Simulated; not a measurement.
Gas-phase electronic energies from the program, PBE0-D4/def2-TZVP geometries. CCSD(T)/CBS is the MP2 limit (def2-TZVPP, def2-QZVPP) plus CCSD(T) − MP2 in def2-TZVPP, frozen cores. This one scheme is used for every species. DFT in def2-TZVPP. For Ge outer-core shells are correlated without core-valence functions, which leaves a few kJ/mol of doubt a bond. Scalar relativity is left out up to krypton. Each species was taken in one conformer, which may not be the lowest.

Reaction (redistribution): `N[Si](F)(F)Cl` + `B[CH2][GeH2][NH2]` → `[NH2][GeH2][Si](N)(F)F` + `BCCl`

(1) Is it downhill or uphill in electronic energy at CCSD(T)/CBS, and by how much? (Estimate.)

(2) What do these levels give: PBE-D4, ωB97M-V, B2PLYP, PBE0, MP2/def2-QZVPP, HF/CBS(def2)? (Best estimate.)

Largest T1 diagnostic among the species: 0.012.

Answers

(1) The program gave: Uphill: ΔE = +183.3 kJ/mol.

(2) The program gave: PBE-D4 164.7, ωB97M-V 181.0, B2PLYP 177.9, PBE0 172.7, MP2/def2-QZVPP 195.9, HF/CBS(def2) 178.1 kJ/mol.

In def2-TZVPP, CCSD(T) changes the Hartree–Fock value by +7.0 kJ/mol (the triples alone add +1.1 kJ/mol) and MP2 changes it by +18.8 kJ/mol. From PBE to PBE0 (25 % exact exchange), in def2-TZVPP and without D4, ΔE moves by +8.8 kJ/mol.

Wall-clock times of runs on species here (7 to 12 atoms): PBE-D4/def2-TZVPP single point (4 runs), 1.6 to 3.3 s each on 2 to 4 threads, plus one NVIDIA H100 GPU for one of the runs; PBE0-D4/def2-TZVP vibrational analysis, 53 s on 2 threads. They ran on AMD EPYC 7R13 or Arm Neoverse V1 (where recorded). Some hosts and some GPUs were shared, and the program was a development build.
